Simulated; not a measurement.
Kinetic energies: the exact non-interacting value of the Kohn-Sham orbitals and orbital-free approximations, in hartree. Species: In+ [Kr] 4d10 5s2; Se4+ [Ar] 3d10 4s2; Pb4+ [Xe] 4f14 5d10. Method: non-relativistic Kohn-Sham, PBE, spin-polarised, spherical densities, point nucleus; computed with a radial shooting solver on a logarithmic mesh with Libxc functionals. Every spin shell is full or empty, so the densities are truly spherical. Functionals are evaluated on that one density, not self-consistently.

functional          In+     Se4+     Pb4+
exact           5739.59  2395.98  19520.1
Thomas-Fermi     5434.4   2251.5    18627
von Weizsacker   2401.1   1135.8   6854.6
TF + vW/5        5914.7   2478.7    19998
APBEK            5747.2   2397.8    19530
revAPBEK         5757.6   2403.2    19556
Perdew 92        5701.8   2378.0    19390
PG1              6612.2   2819.8    21920
Ernzerhof        5717.4   2386.4    19429

Time and hardware: 3 timed runs behind this needed 0.19 to 0.29 s of wall time each, on one thread (processor not recorded).
